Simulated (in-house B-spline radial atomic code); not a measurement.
RPA and G0W0 on LDA VWN5: Rf³⁺

Configuration [Rn] 5f14 7s1, highest spin, mean-field start LDA VWN5. Computed with a B-spline radial code for spherical atoms: all electrons, scalar-relativistic (spin-free one-electron X2C), finite nucleus, each spin shell either full or empty, empty states to l = 9 with an (l + 1/2)⁻⁴ tail; G0W0 by contour deformation at full frequency.

Without the two-electron picture change, the correlation of inner shells comes somewhat too large for so heavy an element.

RPA overbinds a lone outer s electron by self-correlation, and G0W0 tends to as well.

Command:
```bash
python run_gw.py task.json out
```
Settings (radii: box in bohr, nucleus in fm):
```
Z                        104
electrons                101
configuration            [Rn] 5f14 7s1
hamiltonian              x2c
method                   lda,vwn
lmax                     9
rms_radius               5.95324
spin_polarised           True
box_radius               14.14
intervals                67
ion_configuration        [Rn] 5f14
```

Cost of the run: 35 s on 1 thread of Arm Neoverse N1, with other jobs on the host.

Energies (hartree):

```json
{"term": "mean-field total", "value": "-38505.82075"}
{"term": "Hartree-Fock functional on these orbitals", "value": "-38515.18901"}
{"term": "direct second order", "value": "-11.512"}
{"term": "second-order exchange", "value": "2.7671"}
{"term": "SOSEX correction", "value": "2.5754"}
```

What is the RPA correlation energy, and what remains with SOSEX?

RPA gives -9.9406 hartree (-2.68 eV per electron); RPA + SOSEX gives -7.3652, and the second-order doubles -8.7451 hartree (no singles). RPA lacks exchange-type terms and so overcorrelates at short range.

Quasi-particle levels (eV):

| level | occupied | mean field | Σx - vxc | Σc | QP weight | G0W0 |
| --- | --- | --- | --- | --- | --- | --- |
| 7s up | yes | -28.689 | -2.00 | ? | ? | ? |
| 5f down | yes | -45.85 | -10.71 | 2.06 | 0.877 | -54.50 |
| 5f up | yes | -45.92 | -10.68 | 2.05 | 0.877 | -54.55 |
| 7s down | no | -27.697 | 6.13 | -1.39 | 0.698 | -22.958 |

G0W0 = mean field + (Σx - vxc) + Σc, with Σc (partial-wave tail included) taken at the quasi-particle energy. Only the outer levels were computed. Levels of low weight are left out.

Where does G0W0 put 7s up?

At -32.50 eV, with Σc = -1.81 eV and a quasi-particle weight of 0.934. The tabulated removal energy is 31.87 ± 0.04 eV (NIST, tabulated theory); the calculation leaves out spin-orbit coupling, Breit and QED terms, and what these don't explain is the method's own error.

What does it cost to remove one electron (to [Rn] 5f14) by differences of total energies, each species on its own start (correlation terms add to the Hartree-Fock functional)?

LDA VWN5 32.43 eV, Hartree-Fock functional 30.41 eV, + RPA 32.43 eV, + RPA + SOSEX 31.64 eV, + second order 33.00 eV. Tabulated: 31.87 ± 0.04 eV (NIST, tabulated theory); the calculation leaves out spin-orbit coupling, Breit and QED terms, and what these don't explain is the method's own error.
